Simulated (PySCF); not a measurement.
How the method moves the HOMO and LUMO of `CCB(Cl)Br`

Compound: C2H5BBrCl.
Cartesian coordinates in Å at the PBE0-D3(BJ)/def2-SVP level; atoms count from 1:
```xyz
10
C2H5BBrCl angstrom
C     -1.3826    0.0791    0.1576
C     -0.1124   -0.5706   -0.3731
B      1.1942    0.2848   -0.3616
Cl     1.2371    1.9222    0.2554
Br     2.8261   -0.4569   -1.0434
H     -1.2638    0.3968    1.2044
H     -1.6464    0.9764   -0.4223
H     -2.2366   -0.6123    0.1118
H     -0.2457   -0.9214   -1.4137
H      0.1227   -1.5006    0.1793
```

Basis pcSseg-2 throughout (PySCF), one geometry. Isolated species at its PBE0-D3(BJ)/def2-SVP geometry (one conformer only). The calculation is non-relativistic, for bromine too.

Question: How do the orbital energies, the gap and the dipole change with the method?

Answer: 
```json
{"method": "BLYP", "kind": "GGA", "HOMO (eV)": "-6.91", "LUMO (eV)": "-2.14", "gap (eV)": "4.77", "μ (D)": "1.44", "SCF cycles": "13"}
{"method": "B97-D", "kind": "GGA", "HOMO (eV)": "-7.06", "LUMO (eV)": "-2.12", "gap (eV)": "4.94", "μ (D)": "1.52", "SCF cycles": "13"}
{"method": "PBE", "kind": "GGA", "HOMO (eV)": "-7.08", "LUMO (eV)": "-2.32", "gap (eV)": "4.76", "μ (D)": "1.47", "SCF cycles": "13"}
{"method": "OPBE", "kind": "GGA", "HOMO (eV)": "-7.11", "LUMO (eV)": "-2.20", "gap (eV)": "4.91", "μ (D)": "1.52", "SCF cycles": "13"}
{"method": "KT2", "kind": "GGA", "HOMO (eV)": "-7.17", "LUMO (eV)": "-2.32", "gap (eV)": "4.86", "μ (D)": "1.49", "SCF cycles": "13"}
{"method": "BP86", "kind": "GGA", "HOMO (eV)": "-7.18", "LUMO (eV)": "-2.39", "gap (eV)": "4.79", "μ (D)": "1.50", "SCF cycles": "13"}
{"method": "KT3", "kind": "GGA", "HOMO (eV)": "-7.18", "LUMO (eV)": "-2.24", "gap (eV)": "4.94", "μ (D)": "1.47", "SCF cycles": "12"}
{"method": "LDA", "kind": "LDA", "HOMO (eV)": "-7.23", "LUMO (eV)": "-2.56", "gap (eV)": "4.68", "μ (D)": "1.53", "SCF cycles": "13"}
{"method": "B3LYP", "kind": "global hybrid", "HOMO (eV)": "-8.11", "LUMO (eV)": "-1.56", "gap (eV)": "6.55", "μ (D)": "1.53", "SCF cycles": "11"}
{"method": "B97-2", "kind": "global hybrid", "HOMO (eV)": "-8.12", "LUMO (eV)": "-1.37", "gap (eV)": "6.75", "μ (D)": "1.57", "SCF cycles": "11"}
{"method": "PBE0", "kind": "global hybrid", "HOMO (eV)": "-8.38", "LUMO (eV)": "-1.39", "gap (eV)": "7.00", "μ (D)": "1.57", "SCF cycles": "12"}
{"method": "mPW1PW91", "kind": "global hybrid", "HOMO (eV)": "-8.40", "LUMO (eV)": "-1.39", "gap (eV)": "7.02", "μ (D)": "1.57", "SCF cycles": "12"}
{"method": "BHandHLYP", "kind": "global hybrid", "HOMO (eV)": "-9.53", "LUMO (eV)": "-0.29", "gap (eV)": "9.24", "μ (D)": "1.63", "SCF cycles": "11"}
{"method": "CAM-B3LYP", "kind": "range-separated hybrid", "HOMO (eV)": "-9.72", "LUMO (eV)": "-0.23", "gap (eV)": "9.48", "μ (D)": "1.59", "SCF cycles": "11"}
{"method": "wB97X-D", "kind": "range-separated hybrid", "HOMO (eV)": "-10.23", "LUMO (eV)": "0.47", "gap (eV)": "10.70", "μ (D)": "1.60", "SCF cycles": "12"}
{"method": "LC-wPBE", "kind": "range-separated hybrid", "HOMO (eV)": "-11.12", "LUMO (eV)": "0.87", "gap (eV)": "12.00", "μ (D)": "1.64", "SCF cycles": "11"}
{"method": "HF", "kind": "Hartree–Fock", "HOMO (eV)": "-11.36", "LUMO (eV)": "2.35", "gap (eV)": "13.70", "μ (D)": "1.77", "SCF cycles": "10"}
```

The HOMO spans 4.45 eV, from BLYP down to HF, and the gap runs from 4.68 eV (LDA) to 13.70 eV (HF). Over the methods BLYP (0 %), B97-D (0 %), PBE (0 %), OPBE (0 %), KT2 (0 %), BP86 (0 %), KT3 (0 %), LDA (0 %), B3LYP (20 %), B97-2 (21 %), PBE0 (25 %), mPW1PW91 (25 %), BHandHLYP (50 %), HF (100 %), a straight line through the gap against the share of exact exchange rises by 0.89 eV for each 10 % (correlation coefficient 1.000). The dipole ranges from 1.44 D (BLYP) to 1.77 D (HF). This basis has no diffuse functions.

Cost: 17 timed runs behind this (inputs of 10 atoms) needed 28 to 66 s of wall time each (median 52 s), on one thread of Arm Neoverse V1 or Arm Neoverse V2. Among them: B97-2/pcSseg-2 NMR shielding, 28 s; PBE0/pcSseg-2 NMR shielding, 31 s; HF/pcSseg-2 NMR shielding, 45 s; OPBE/pcSseg-2 NMR shielding, 57 s; BP86/pcSseg-2 NMR shielding, 60 s; B3LYP/pcSseg-2 NMR shielding, 66 s. This isn't a like-for-like benchmark. The hosts were shared with other jobs, which can slow a run.
